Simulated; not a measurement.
Values are calculated unless marked as measured or tabulated.
Species: neutral oganesson. Configuration: [Rn] 5f14 6d10 7s2 7p6 (a chosen configuration; the ground configuration is not known). Code: a radial shooting solver on a logarithmic mesh with Libxc functionals. Model: Dirac Kohn-Sham, exchange-only B88, spin-unpolarised, spherical densities, point nucleus.

Normalised radial functions P(r) = r R(r) (large component), r in bohr:

r,6p3/2,6d5/2
0.0009489,0.0039,0.0000
0.001307,0.0068,0.0000
0.0018,0.0118,0.0001
0.002478,0.0202,0.0003
0.003413,0.0339,0.0007
0.0047,0.0558,0.0017
0.006472,0.0887,0.0041
0.008913,0.1348,0.0093
0.01227,0.1915,0.0204
0.0169,0.2454,0.0428
0.02328,0.2652,0.0839
0.03206,0.2023,0.1490
0.04415,0.0208,0.2291
0.0608,-0.2302,0.2805
0.08306,-0.3546,0.2220
0.1144,-0.1329,-0.0093
0.1575,0.3344,-0.3033
0.2169,0.4332,-0.3325
0.2987,-0.1811,0.0868
0.4114,-0.6808,0.5210
0.5665,-0.1031,0.3003
0.7802,0.9177,-0.4654
1.074,1.1592,-0.9875
1.48,0.6643,-0.8832
2.038,0.2003,-0.4750
2.806,0.0304,-0.1617
3.864,0.0020,-0.0333
5.322,0.0000,-0.0036
7.329,0.0000,-0.0002
10.09,0.0000,0.0000

6p3/2: eigenvalue -95.147 eV, 4 radial nodes at r = 0.0454, 0.126, 0.277, 0.584 bohr, <r> = 1.06 bohr, 90 % of the charge inside 1.49 bohr. 6d5/2: eigenvalue -30.948 eV, 3 radial nodes at r = 0.113, 0.284, 0.649 bohr, <r> = 1.35 bohr, 90 % of the charge inside 1.96 bohr.

Cost: the run behind this took 0.33 s of wall time on one thread (processor not recorded).
